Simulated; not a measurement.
Mg2+, configuration [Ne]. Calculated with a radial shooting solver on a logarithmic mesh with Libxc functionals: scalar-relativistic Kohn-Sham, BLYP, spin-polarised, spherical densities, point nucleus.

X-ray form factor f0, the Fourier transform of the density (f0(0) = 10):

sin(theta)/lambda (1/angstrom)  f0 (electrons)
0.05                                     9.912
0.1                                      9.656
0.15                                     9.252
0.2                                      8.732
0.25                                     8.132
0.3                                      7.488
0.4                                      6.189
0.5                                      5.015
0.6                                      4.048
0.8                                      2.739
1                                        2.038
1.25                                     1.610
1.5                                      1.391
2                                        1.117

Cost: the run behind this took 0.09 s of wall time on one thread (processor not recorded).
